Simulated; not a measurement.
Program: an electronic-structure code. Geometries: PBE0-D4/def2-TZVP. ΔE: electronic, gas phase. CCSD(T)/CBS adds triple-zeta CCSD(T) − MP2 to the extrapolated MP2 energy (def2 sets, frozen cores). This one scheme is used for every species. Functionals use def2-TZVPP. B3LYP here is the variant with VWN-RPA as its local correlation; programs differ in this. HSE06 is defined as in plane-wave codes. Each species was taken in one conformer, which may not be the lowest.

`F[SiH2][CH2][AlH2]` + `N[SiH](F)F` → `F[SiH2]N[SiH](F)F` + `[CH3][AlH2]`  (ligand exchange at the Si–C bond)

`F[SiH2][CH2][AlH2]`:

Z-matrix (Å, degrees):
```
Si
C 1 1.841
F 1 1.604 2 111.3
H 1 1.486 2 111.1 3 118.9
H 1 1.486 2 111.1 3 -118.9
Al 2 1.954 1 116.7 3 -179.8
H 2 1.097 1 107.8 3 -58.3
H 2 1.097 1 107.7 3 58.7
H 6 1.586 2 119.7 1 -89.6
H 6 1.586 2 119.7 1 91.3
```

`N[SiH](F)F`:

Cartesian coordinates in Å:
```
N 0.013 0.282 -1.013
Si 0.031 -0.083 0.630
F -1.264 0.553 1.290
F -0.067 -1.633 0.970
H 0.851 0.241 -1.569
H -0.821 0.219 -1.574
H 1.257 0.421 1.265
```

`F[SiH2]N[SiH](F)F`:

Z-matrix (Å, degrees):
```
Si
N 1 1.716
F 1 1.597 2 111.7
H 1 1.478 2 109.4 3 -117.5
H 1 1.477 2 108.1 3 117.9
Si 2 1.699 1 128.3 3 -96.3
H 2 1.013 1 115.6 3 80.9
F 6 1.585 2 110.8 1 123.8
F 6 1.586 2 110.9 1 -120.3
H 6 1.468 2 110.4 1 1.4
```

`[CH3][AlH2]`:

Cartesian coordinates in Å:
```
C -0.590 0.521 0.427
Al 0.672 -0.635 -0.508
H -1.032 0.039 1.303
H -0.069 1.415 0.789
H -1.398 0.870 -0.222
H 1.478 -1.758 0.278
H 0.937 -0.451 -2.065
```

| level | ΔE (kJ/mol) | difference from CCSD(T)/CBS |
| --- | --- | --- |
| LDA (SPW92) | -47.9 | 5.9 |
| PBE-D4 | -48.0 | 5.8 |
| revPBE-D4 | -48.8 | 5.0 |
| r2SCAN-D4 | -52.1 | 1.7 |
| B97M-V | -54.1 | -0.3 |
| PBE0-D4 | -49.3 | 4.5 |
| B3LYP-D4 | -56.1 | -2.3 |
| r2SCANh-D4 | -52.3 | 1.5 |
| r2SCAN0-D4 | -52.6 | 1.2 |
| BHLYP-D4 | -58.4 | -4.6 |
| CAM-B3LYP-D4 | -57.1 | -3.3 |
| ωB97X-V | -53.3 | 0.5 |
| ωB97M-V | -53.6 | 0.2 |
| PBE-QIDH | -51.8 | 2.0 |
| PBE | -47.2 | 6.6 |
| revPBE | -46.6 | 7.2 |
| BLYP | -54.2 | -0.4 |
| r2SCAN | -51.8 | 2.0 |
| PBE0 | -48.5 | 5.3 |
| B3LYP | -54.9 | -1.1 |
| r2SCANh | -52.0 | 1.8 |
| r2SCAN0 | -52.3 | 1.5 |
| HSE06 | -48.5 | 5.3 |
| BHLYP | -57.6 | -3.8 |
| CAM-B3LYP | -56.3 | -2.5 |
| LC-ωPBE | -49.2 | 4.6 |
| RPA@PBE/def2-TZVPP | -55.1 | -1.3 |
| HF/def2-SVP | -60.0 | -6.2 |
| MP2/def2-SVP | -56.8 | -3.0 |
| CCSD/def2-SVP | -57.0 | -3.2 |
| CCSD(T)/def2-SVP | -56.6 | -2.8 |
| HF/def2-TZVPP | -61.6 | -7.8 |
| MP2/def2-TZVPP | -54.8 | -1.0 |
| CCSD/def2-TZVPP | -55.7 | -1.9 |
| CCSD(T)/def2-TZVPP | -54.9 | -1.1 |
| HF/def2-QZVPP | -62.4 | -8.6 |
| MP2/def2-QZVPP | -54.5 | -0.7 |
| HF/CBS(def2) | -62.5 | -8.7 |
| MP2/CBS(def2) | -53.8 | 0.0 |
| CCSD/CBS(def2) | -54.6 | -0.8 |
| CCSD(T)/CBS | -53.8 | 0 |

Largest T1 diagnostic among the species: 0.012.

From BLYP to BHLYP (50 % exact exchange), in def2-TZVPP and without D4, ΔE moves by −3.4 kJ/mol. Leaving LDA and LC-ωPBE aside and taking each functional with its dispersion term where it has one, the values spread over 10.5 kJ/mol, from BHLYP-D4 to PBE-D4. In def2-TZVPP, CCSD(T) changes the Hartree–Fock value by +6.7 kJ/mol (the triples alone add +0.8 kJ/mol) and MP2 changes it by +6.8 kJ/mol.

CCSD(T)/CBS has its own doubt, a few kJ/mol and more with outer-core shells, so smaller differences from it don't rank the levels.

Wall-clock times of runs on species here (7 to 10 atoms): revPBE-D4/def2-TZVPP single point (4 runs), 1.4 to 3.1 s each on 2 to 4 threads; BHLYP-D4/def2-TZVPP single point (4 runs), 1.2 to 4.3 s each on 2 to 4 threads; B3LYP-D4/def2-TZVPP single point (4 runs), 1.7 to 7 s each on 2 to 4 threads; wB97X-V/def2-TZVPP single point (4 runs), 3.4 to 13 s each on 2 to 4 threads; MP2/def2-QZVPP single point (2 runs), 23 to 28 s each on 2 to 4 threads; CCSD(T)/def2-QZVPP single point (2 runs), 6 s to 6.2 min each on 2 threads, plus one NVIDIA H100 GPU for one of the runs. They ran on AMD EPYC 7R13 or Arm Neoverse V1 (where recorded). Some hosts and some GPUs were shared, and the program was a development build.
